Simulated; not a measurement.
Interaction energy ladder

The pair of Br⁻ (SMILES [Br-], atom 1) and CH3NO (SMILES NC=O, atoms 2–7), both closed shells, in one local arrangement (a lower one may exist), relaxed at PBE0-D4/def2-TZVPD:

```
atom    x (Å)    y (Å)    z (Å)
 Br1  -1.3536   1.7336  -2.5183
  N2  -0.1339   0.1788   0.0947
  C3   0.5879  -0.7604   0.7040
  O4   1.2487  -1.6394   0.1822
  H5  -0.2444   0.3049  -0.9177
  H6  -0.6389   0.8523   0.6429
  H7   0.5342  -0.6699   1.8121
```

Computed with an electronic-structure code (basis: def2-TZVPPD, with def2-QZVPPD for the basis limit); correlated methods freeze the cores. Filled d shells of the heavier atoms are correlated. The def2 sets are not built for correlating such inner shells, so the correlated values are less sure here. B3LYP uses VWN-RPA correlation. Extrapolation: Hartree–Fock as exp(−7.88 √X), correlation as X^−2.97. Interaction energies count from these two fragments, frozen as in the pair, with the counterpoise correction; negative means bound.

Q: What is the interaction energy by CCSD(T) at an estimated basis limit (MP2 extrapolated from triple and quadruple zeta, plus CCSD(T) − MP2 in triple zeta)? (An estimate is asked for; the value comes from the calculation.)

A: By the calculation: -16.87 kcal/mol. Hartree–Fock alone gives -12.86 kcal/mol at the basis limit. It counts from the two fragments frozen as in the pair.

The same quantity by other methods in triple zeta, and each one's difference from that estimate:
```
   method  E_int (kcal/mol)  difference
   PBE-D4            -17.52       -0.65
revPBE-D4            -17.01       -0.14
  BLYP-D4            -16.62        0.24
r2SCAN-D4            -17.09       -0.22
   B97M-V            -16.51        0.36
  PBE0-D4            -17.24       -0.37
 B3LYP-D4            -16.73        0.14
 HSE06-D4            -17.25       -0.38
  wB97X-V            -16.43        0.44
  wB97M-V            -16.45        0.42
   B2PLYP            -15.64        1.22
       HF            -12.81        4.06
      MP2            -16.20        0.67
     CCSD            -15.34        1.52
  CCSD(T)            -15.92        0.95
```
Differences are method less estimate.

Q: Which atoms make the shortest contact between the fragments?

A: Br1 and H5, 2.42 Å apart.

Energy to bend the free fragments (PBE0-D4 minima) into their shapes in the pair, CCSD(T)/def2-TZVPPD: CH3NO 1.49 kcal/mol. This must be added to the interaction energy to get the binding energy from relaxed fragments.

Basis-set superposition shift (counterpoise-corrected less uncorrected): CCSD(T) 1.28; MP2 1.24; HF 0.11; PBE0-D4 0.14; wB97M-V 0.12 kcal/mol.

No T1 diagnostic of these runs exceeds 0.017.

For scale, one of the runs: CCSD(T)/def2-TZVPPD, 222 basis functions, launched by `dft run in.yaml --threads 4 --pin off --events-out ev --progress --plain --max-ram 9574MiB`. Time: 2.2 min of wall clock on 4 CPU threads of an Arm Neoverse V1; the host was shared. Peak host memory: 3.7 GiB.
